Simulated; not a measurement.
Species: Sr2+. Configuration: [Ar] 3d10 4s1.5 4p6 5s0.5 (fractional occupations, a model configuration).

Calculated with a radial shooting solver on a logarithmic mesh with Libxc functionals: Dirac Kohn-Sham, exchange-only LDA, spin-unpolarised, spherical densities, point nucleus.

Energy parts (eV):
total: -86296.575
kinetic: 88933.704
electron-nucleus: -207879.476
Hartree: 35299.567
exchange: -2650.370

Orbitals (lengths in bohr, moments of r in powers of bohr; r(90%) holds 90 % of the orbital's charge):
| orbital | occ. | eigenvalue (eV) | r(90%) | <r^4> | small-component weight |
|---|---|---|---|---|---|
| 1s1/2 | 2 | -15922.41 | 0.0702 | 0.00001107 | 1.90e-02 |
| 2s1/2 | 2 | -2170.327 | 0.267 | 0.002130 | 3.82e-03 |
| 2p1/2 | 2 | -1978.162 | 0.242 | 0.001439 | 3.83e-03 |
| 2p3/2 | 4 | -1909.889 | 0.247 | 0.001578 | 3.72e-03 |
| 3s1/2 | 2 | -349.0721 | 0.732 | 0.1224 | 9.65e-04 |
| 3p1/2 | 2 | -279.2797 | 0.749 | 0.1334 | 9.15e-04 |
| 3p3/2 | 4 | -268.7891 | 0.764 | 0.1448 | 8.86e-04 |
| 3d3/2 | 4 | -145.7887 | 0.805 | 0.1842 | 7.71e-04 |
| 3d5/2 | 6 | -143.9561 | 0.811 | 0.1894 | 7.63e-04 |
| 4s1/2 | 1.5 | -56.5133 | 1.96 | 6.368 | 1.90e-04 |
| 4p1/2 | 2 | -38.9121 | 2.25 | 10.92 | 1.52e-04 |
| 4p3/2 | 4 | -37.6634 | 2.29 | 11.85 | 1.46e-04 |
| 4d3/2 | 0 | -14.2623 | 3.71 | 79.01 | 6.55e-05 |
| 4d5/2 | 0 | -14.1683 | 3.73 | 80.91 | 6.48e-05 |
| 5s1/2 | 0.5 | -14.2076 | 5.00 | 268.5 | 3.60e-05 |
| 5p1/2 | 0 | -10.5239 | 5.96 | 537.8 | 2.70e-05 |
| 5p3/2 | 0 | -10.3481 | 6.04 | 569.3 | 2.64e-05 |

The highest occupied level is 5s1/2 at -14.208 eV. The configuration is held as typed, so some empty levels lie below it. The density falls to 0.001 e/bohr^3 at r = 3.86 bohr. Summed over all electrons, <r^2> = 31.49 bohr^2, which gives a Langevin (diamagnetic) susceptibility term of -24.9 x 10^-6 cm^3/mol.

Time and hardware: the run behind this took 0.17 s (wall time) on one thread (processor not recorded).
